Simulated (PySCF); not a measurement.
Radial density of Po (polonium, neutral)

r2SCAN0, [Xe] 4f14 5d10 6s2 6p4, high-spin 3P determinant. Calculation: PySCF 2.14, in ANO-RCC-VTZP; the spin-free X2C one-electron Hamiltonian (Gaussian nucleus).

```json
{"r (bohr)": "0.0187", "4πr²ρ (e/bohr)": "103.6", "4πr²(ρα − ρβ)": "0.0125"}
{"r (bohr)": "0.0315", "4πr²ρ (e/bohr)": "131.1", "4πr²(ρα − ρβ)": "0.0203"}
{"r (bohr)": "0.0529", "4πr²ρ (e/bohr)": "157.7", "4πr²(ρα − ρβ)": "0.0028"}
{"r (bohr)": "0.0890", "4πr²ρ (e/bohr)": "125.3", "4πr²(ρα − ρβ)": "0.0058"}
{"r (bohr)": "0.150", "4πr²ρ (e/bohr)": "145.7", "4πr²(ρα − ρβ)": "0.0220"}
{"r (bohr)": "0.252", "4πr²ρ (e/bohr)": "86.76", "4πr²(ρα − ρβ)": "0.0320"}
{"r (bohr)": "0.424", "4πr²ρ (e/bohr)": "85.41", "4πr²(ρα − ρβ)": "0.0008"}
{"r (bohr)": "0.713", "4πr²ρ (e/bohr)": "30.21", "4πr²(ρα − ρβ)": "0.1665"}
{"r (bohr)": "1.20", "4πr²ρ (e/bohr)": "15.35", "4πr²(ρα − ρβ)": "-0.0209"}
{"r (bohr)": "2.02", "4πr²ρ (e/bohr)": "4.403", "4πr²(ρα − ρβ)": "0.9095"}
{"r (bohr)": "3.39", "4πr²ρ (e/bohr)": "1.207", "4πr²(ρα − ρβ)": "0.4955"}
{"r (bohr)": "5.70", "4πr²ρ (e/bohr)": "0.09295", "4πr²(ρα − ρβ)": "0.0365"}
{"r (bohr)": "9.59", "4πr²ρ (e/bohr)": "0.0002777", "4πr²(ρα − ρβ)": "0.0000"}
```

Densities and radii are taken from the X2C orbitals without a picture-change correction, which distorts them close to the nucleus.

Spin-orbit coupling is strong in this species (close to jj coupling), so the high-spin LS determinant is a model state, not a physical level.

Task: Where is the radial spin density 4πr²(ρα − ρβ) most negative, and why is it negative at all?

Result: Around r = 1.20 bohr, down to -0.0209 e/bohr: exchange with the open shell polarises the paired shells in an unrestricted calculation.
